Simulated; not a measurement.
Mo(NCO)4 (MoC₄N₄O₄), relaxed as a triplet with UKS PBE-D4/def2-SVP, starting from the PBE-D4/def2-SVP geometry of the neutral singlet. Force threshold 0.03 eV/Å.

In the def2 sets Mo takes a core potential; there is no spin–orbit coupling.

Start:

```xyz
13

Mo    0.000    0.001   -0.001
N     0.809    0.061    1.730
C     1.341    0.091    2.831
O     1.863    0.114    3.891
N    -0.315   -1.869   -0.248
C    -0.527   -3.065   -0.390
O    -0.740   -4.220   -0.521
N    -1.699    0.771   -0.422
C    -2.784    1.257   -0.708
O    -3.832    1.724   -0.994
N     1.204    1.038   -1.064
C     1.971    1.717   -1.732
O     2.710    2.381   -2.373
```

```
step  energy (eV)  largest force component (eV/Å)  SCF passes
   1  -20123.6684                           0.419          24
   2  -20123.7619                           0.125          22
   3  -20123.8169                           0.091          24
   4  -20123.8255                           0.065          21
   5  -20123.8269                           0.041          21
   6  -20123.8280                           0.006          21
   7  -20123.8282                           0.016          21
```

Force components are those of the run's own axes.

End:

```
atom   x (Å)   y (Å)   z (Å)
 Mo1   0.000   0.000   0.000
  N2   0.611   0.188   1.809
  C3   1.012   0.299   2.957
  O4   1.396   0.410   4.069
  N5  -0.153  -1.862  -0.434
  C6  -0.260  -3.049  -0.700
  O7  -0.360  -4.198  -0.960
  N8  -1.713   0.843  -0.186
  C9  -2.804   1.376  -0.318
 O10  -3.860   1.893  -0.442
 N11   1.255   0.831  -1.189
 C12   2.052   1.374  -1.939
 O13   2.824   1.895  -2.667
```

By distances, no bond broke or formed. The bond that changes most is Mo1–N2, from 1.91 to 1.92 Å (atoms count from 1).

The force fell under the threshold at step 6, but the optimiser went on. No frequencies were taken in this run, so the end may be a saddle point.

It took 24 s on 4 threads of Intel Xeon Platinum 8259CL on a shared host.
